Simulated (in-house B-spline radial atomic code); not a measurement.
Ionising Fm6+ with different functionals

Computed with an all-electron radial atomic-structure program (B-spline basis): scalar-relativistic (spin-free X2C) Hamiltonian, Fermi nucleus of rms radius 5.88517 fm, spin-polarised at highest spin, spherical fractional occupations for the functionals, and exact exchange of hybrids averaged over the configuration. The ionisation energy is the difference of two self-consistent energies, [Rn] 5f8 → [Rn] 5f7, without Breit or QED terms; ε is the level of the shell that loses the electron (its least bound occupied spin orbital). There is no spin-orbit coupling in this Hamiltonian.

```json
{"method": "PBE0", "rung": "global hybrid", "ΔSCF (eV)": "95.02", "-ε(5f) (eV)": "88.39"}
{"method": "B3LYP", "rung": "global hybrid", "ΔSCF (eV)": "95.12", "-ε(5f) (eV)": "87.88"}
{"method": "TPSSh", "rung": "global hybrid", "ΔSCF (eV)": "94.98", "-ε(5f) (eV)": "86.57"}
{"method": "M06-2X", "rung": "global hybrid", "ΔSCF (eV)": "95.15", "-ε(5f) (eV)": "91.99"}
{"method": "BHandHLYP", "rung": "global hybrid", "ΔSCF (eV)": "94.27", "-ε(5f) (eV)": "90.67"}
{"method": "r2SCAN0", "rung": "global hybrid", "ΔSCF (eV)": "94.31", "-ε(5f) (eV)": "87.77"}
{"method": "B97-1", "rung": "global hybrid", "ΔSCF (eV)": "95.15", "-ε(5f) (eV)": "88.03"}
{"method": "HSE06", "rung": "range-separated hybrid", "ΔSCF (eV)": "94.93", "-ε(5f) (eV)": "87.89"}
{"method": "wB97X", "rung": "range-separated hybrid", "ΔSCF (eV)": "94.89", "-ε(5f) (eV)": "90.79"}
{"method": "CAM-B3LYP", "rung": "range-separated hybrid", "ΔSCF (eV)": "95.03", "-ε(5f) (eV)": "89.82"}
{"method": "LC-wPBE", "rung": "range-separated hybrid", "ΔSCF (eV)": "95.25", "-ε(5f) (eV)": "91.10"}
```

Question: Among the functionals, which spreads more, the ΔSCF values or the orbital energies?

Answer: The orbital energies: ΔSCF values span about 0.98 eV and the orbital energies 5.41 eV; here energy differences depend much less on the functional than eigenvalues do.

Question: How do they compare with the NIST value?

Answer: NIST lists 93 eV ± 2 (tabulated theory, ground level to ground level). Errors run from +1.27 to +2.25 eV; all lie within about twice that uncertainty, so the table can't rank the methods.

Timing: 11 timed runs behind this took 1.2 to 14 s of wall time each (median 1.5 s), on one thread (processor not recorded).
